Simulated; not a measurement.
Consider the formal exchange of groups at the Al–C bond: `C[CH2][Al]([CH3])[F]` + `C#CCS` → `[CH3][Al]([F])[SH]` + `C#CCCC`.

Gas-phase electronic energies from the program, PBE0-D4/def2-TZVP geometries. CCSD(T)/CBS adds triple-zeta CCSD(T) − MP2 to the extrapolated MP2 energy (def2 sets, frozen cores). DFT in def2-TZVPP. B3LYP here is the variant with VWN-RPA as its local correlation; programs differ in this. HSE06 is defined as in plane-wave codes. Each species was taken in one conformer, which may not be the lowest.

```json
{"level": "LDA (SPW92)", "ΔE (kJ/mol)": "-152.6", "difference from CCSD(T)/CBS": "4.0"}
{"level": "PBE-D4", "ΔE (kJ/mol)": "-147.5", "difference from CCSD(T)/CBS": "9.1"}
{"level": "BLYP-D4", "ΔE (kJ/mol)": "-143.6", "difference from CCSD(T)/CBS": "13.0"}
{"level": "B97M-V", "ΔE (kJ/mol)": "-159.4", "difference from CCSD(T)/CBS": "-2.8"}
{"level": "PBE0-D4", "ΔE (kJ/mol)": "-153.9", "difference from CCSD(T)/CBS": "2.7"}
{"level": "B3LYP-D4", "ΔE (kJ/mol)": "-149.6", "difference from CCSD(T)/CBS": "7.0"}
{"level": "r2SCANh-D4", "ΔE (kJ/mol)": "-158.4", "difference from CCSD(T)/CBS": "-1.8"}
{"level": "r2SCAN0-D4", "ΔE (kJ/mol)": "-160.1", "difference from CCSD(T)/CBS": "-3.5"}
{"level": "HSE06-D4", "ΔE (kJ/mol)": "-153.8", "difference from CCSD(T)/CBS": "2.8"}
{"level": "BHLYP-D4", "ΔE (kJ/mol)": "-157.2", "difference from CCSD(T)/CBS": "-0.6"}
{"level": "CAM-B3LYP-D4", "ΔE (kJ/mol)": "-152.8", "difference from CCSD(T)/CBS": "3.8"}
{"level": "ωB97X-V", "ΔE (kJ/mol)": "-153.8", "difference from CCSD(T)/CBS": "2.8"}
{"level": "ωB97M-V", "ΔE (kJ/mol)": "-152.0", "difference from CCSD(T)/CBS": "4.6"}
{"level": "B2PLYP", "ΔE (kJ/mol)": "-153.9", "difference from CCSD(T)/CBS": "2.7"}
{"level": "PBE-QIDH", "ΔE (kJ/mol)": "-159.4", "difference from CCSD(T)/CBS": "-2.8"}
{"level": "PBE", "ΔE (kJ/mol)": "-147.9", "difference from CCSD(T)/CBS": "8.7"}
{"level": "BLYP", "ΔE (kJ/mol)": "-144.6", "difference from CCSD(T)/CBS": "12.0"}
{"level": "r2SCAN", "ΔE (kJ/mol)": "-157.4", "difference from CCSD(T)/CBS": "-0.8"}
{"level": "B3LYP", "ΔE (kJ/mol)": "-150.5", "difference from CCSD(T)/CBS": "6.1"}
{"level": "r2SCANh", "ΔE (kJ/mol)": "-158.5", "difference from CCSD(T)/CBS": "-1.9"}
{"level": "r2SCAN0", "ΔE (kJ/mol)": "-160.2", "difference from CCSD(T)/CBS": "-3.6"}
{"level": "HSE06", "ΔE (kJ/mol)": "-154.2", "difference from CCSD(T)/CBS": "2.4"}
{"level": "BHLYP", "ΔE (kJ/mol)": "-158.1", "difference from CCSD(T)/CBS": "-1.5"}
{"level": "CAM-B3LYP", "ΔE (kJ/mol)": "-153.3", "difference from CCSD(T)/CBS": "3.3"}
{"level": "LC-ωPBE", "ΔE (kJ/mol)": "-154.4", "difference from CCSD(T)/CBS": "2.2"}
{"level": "RPA@PBE/def2-TZVPP", "ΔE (kJ/mol)": "-150.7", "difference from CCSD(T)/CBS": "5.9"}
{"level": "HF/def2-SVP", "ΔE (kJ/mol)": "-170.6", "difference from CCSD(T)/CBS": "-14.0"}
{"level": "MP2/def2-SVP", "ΔE (kJ/mol)": "-165.0", "difference from CCSD(T)/CBS": "-8.4"}
{"level": "CCSD/def2-SVP", "ΔE (kJ/mol)": "-163.6", "difference from CCSD(T)/CBS": "-7.0"}
{"level": "CCSD(T)/def2-SVP", "ΔE (kJ/mol)": "-162.9", "difference from CCSD(T)/CBS": "-6.3"}
{"level": "HF/def2-TZVPP", "ΔE (kJ/mol)": "-165.9", "difference from CCSD(T)/CBS": "-9.3"}
{"level": "SCS-MP2/def2-TZVPP", "ΔE (kJ/mol)": "-156.1", "difference from CCSD(T)/CBS": "0.5"}
{"level": "CCSD/def2-TZVPP", "ΔE (kJ/mol)": "-157.7", "difference from CCSD(T)/CBS": "-1.1"}
{"level": "CCSD(T)/def2-TZVPP", "ΔE (kJ/mol)": "-156.4", "difference from CCSD(T)/CBS": "0.2"}
{"level": "HF/def2-QZVPP", "ΔE (kJ/mol)": "-165.6", "difference from CCSD(T)/CBS": "-9.0"}
{"level": "MP2/def2-QZVPP", "ΔE (kJ/mol)": "-158.2", "difference from CCSD(T)/CBS": "-1.6"}
{"level": "SCS-MP2/def2-QZVPP", "ΔE (kJ/mol)": "-156.4", "difference from CCSD(T)/CBS": "0.2"}
{"level": "HF/CBS(def2)", "ΔE (kJ/mol)": "-165.6", "difference from CCSD(T)/CBS": "-9.0"}
{"level": "MP2/CBS(def2)", "ΔE (kJ/mol)": "-158.4", "difference from CCSD(T)/CBS": "-1.8"}
{"level": "CCSD/CBS(def2)", "ΔE (kJ/mol)": "-157.9", "difference from CCSD(T)/CBS": "-1.3"}
{"level": "CCSD(T)/CBS", "ΔE (kJ/mol)": "-156.6", "difference from CCSD(T)/CBS": "0"}
```

Largest T1 diagnostic among the species: 0.011.

Leaving LDA and LC-ωPBE aside and taking each functional with its dispersion term where it has one, the values spread over 16.4 kJ/mol, from r2SCAN0-D4 to BLYP-D4. LDA lies −4.6 kJ/mol from PBE without D4. From PBE to PBE0 (25 % exact exchange), in def2-TZVPP and without D4, ΔE moves by −6.4 kJ/mol. In def2-TZVPP, CCSD(T) changes the Hartree–Fock value by +9.5 kJ/mol (the triples alone add +1.3 kJ/mol) and MP2 changes it by +7.7 kJ/mol.

CCSD(T)/CBS has its own doubt, a few kJ/mol and more with outer-core shells, so smaller differences from it don't rank the levels.

Wall-clock times of runs on species here (8 to 13 atoms): BLYP-D4/def2-TZVPP single point (4 runs), 1.6 to 2.4 s each; BHLYP-D4/def2-TZVPP single point (4 runs), 2.4 to 3.6 s each; r2SCANh-D4/def2-TZVPP single point (4 runs), 3.6 to 6.5 s each; CCSD(T)/def2-SVP single point (4 runs), 1.9 to 7 s each; PBE0-D4/def2-TZVP relaxation (4 runs), 19 to 74 s each; PBE0-D4/def2-TZVP vibrational analysis (4 runs), 75 s to 3.3 min each. They ran on 2 to 4 threads of AMD EPYC 7R13 or Arm Neoverse V1 (where recorded). Some hosts were shared, so the times are rough. The program was a development build.
